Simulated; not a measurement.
Reactions of CH₇NOSi (`CO[SiH2]N`).

Computed with an electronic-structure code on PBE0-D4/def2-TZVP structures; ΔE is electronic, products minus reactants. CCSD(T)/CBS adds triple-zeta CCSD(T) − MP2 to the extrapolated MP2 energy (def2 sets, frozen cores). This one scheme is used for every species, atoms too. Open shells (•) are unrestricted, without spin–orbit coupling. For Ge outer-core shells are correlated without core-valence functions, so the limit isn't a true one: a few kJ/mol of doubt a bond, and 10 to 20 or more in all where bonds break to atoms. Scalar relativity is left out up to krypton. One conformer a species, not always the lowest.

Task: Order these by ΔE at CCSD(T)/CBS, lowest first. (Best estimate.)
A. `CO[SiH2]N` + `[OH]`• → `CO[SiH]N`• + H₂O
B. `CO[SiH2]N` + `[OH][GeH3]` → `N[SiH2][O][GeH3]` + CH₃OH
C. `CO[SiH2]N` + H• → `CO[SiH]N`• + H₂
D. `CO[SiH2]N` + `N[SiH](N)O` → `N[SiH2]N[SiH](N)O` + CH₃OH

Result: A (-107.5 kJ/mol), C (-38.6 kJ/mol), B (-13.6 kJ/mol), D (+28.7 kJ/mol).

Largest T1 diagnostic: 0.014, for `CO[SiH]N`•.

Wall times of runs on species here: PBE0-D4/def2-TZVP relaxation (10 runs), 0.15 s to 1.7 min each. They ran on 2 to 4 threads of various AMD EPYC, Arm Neoverse and Intel Xeon processors (where recorded), plus one NVIDIA H100 GPU for 2 of the runs. Some shared hosts and GPUs; development build.
